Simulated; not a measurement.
The radon ion Rn2+ inside a hard spherical wall (all orbitals vanish at R), configuration held at [Hg] 6p4 and not refilled when levels cross. Calculated with a radial shooting solver on a logarithmic mesh with Libxc functionals: scalar-relativistic Kohn-Sham, PBE, spin-polarised, spherical densities, finite nucleus; open shells are filled with parallel spins first (spin-orbit coupling, left out, can overturn this in heavy ions); Fermi nuclear charge, rms radius 5.6915 fm. Eigenvalues in eV for spin up, with the zero of energy where the potential of the charges vanishes at infinity; a dash marks a level that is unbound or too diffuse for the functional's potential to be trusted. A positive occupied level is held by the wall or, in an anion where self-interaction has pushed it up, behind a barrier. The pressure on the wall is -dE/dV.

\begin{tabular}{lrrrrrrrrr}
R (bohr) & E (hartree) & kinetic (hartree) & e(5p) & e(5d) & e(6s) & e(6p) & e(7s, empty) & e(6d, empty) & pressure (GPa) \\ \hline
free & -23546.2308 & 26980.625 & -147.72 & -66.161 & -41.080 & -25.618 & -11.914 & -11.094 & 0 \\
20 & -23546.2308 & 26980.625 & -147.72 & -66.161 & -41.080 & -25.618 & -11.914 & -11.094 & < 0.0001 \\
10 & -23546.2308 & 26980.625 & -147.72 & -66.161 & -41.080 & -25.618 & -11.902 & -11.089 & < 0.0001 \\
8 & -23546.2308 & 26980.626 & -147.72 & -66.158 & -41.078 & -25.617 & -11.749 & -11.032 & 0.00314 \\
7 & -23546.2305 & 26980.630 & -147.70 & -66.144 & -41.066 & -25.604 & -11.356 & -10.875 & 0.0398 \\
6 & -23546.2274 & 26980.666 & -147.60 & -66.048 & -40.989 & -25.521 & -10.128 & -10.360 & 0.480 \\
5 & -23546.2023 & 26980.894 & -147.07 & -65.538 & -40.585 & -25.043 & -6.357 & -8.686 & 5.52 \\
3.5 & -23545.6313 & 26984.383 & -141.86 & -60.626 & -36.217 & -18.930 & 20.573 & 4.184 & 232 \\
3 & -23544.5547 & 26989.795 & -136.27 & -55.452 & -30.327 & -10.422 & 49.702 & 18.882 & 913 \\
2.5 & -23541.2622 & 27004.643 & -125.08 & -44.924 & -15.083 & 10.824 & 111.29 & 51.345 & 4220 \\
1.5 & -23478.8098 & 27230.940 & -32.146 & 60.063 & 203.50 & 275.45 & 671.12 & 368.19 & 215000 \\
\end{tabular}

Cost: 11 timed runs behind this took 0.36 to 0.41 s of wall time each (median 0.39 s), on one thread (processor not recorded).
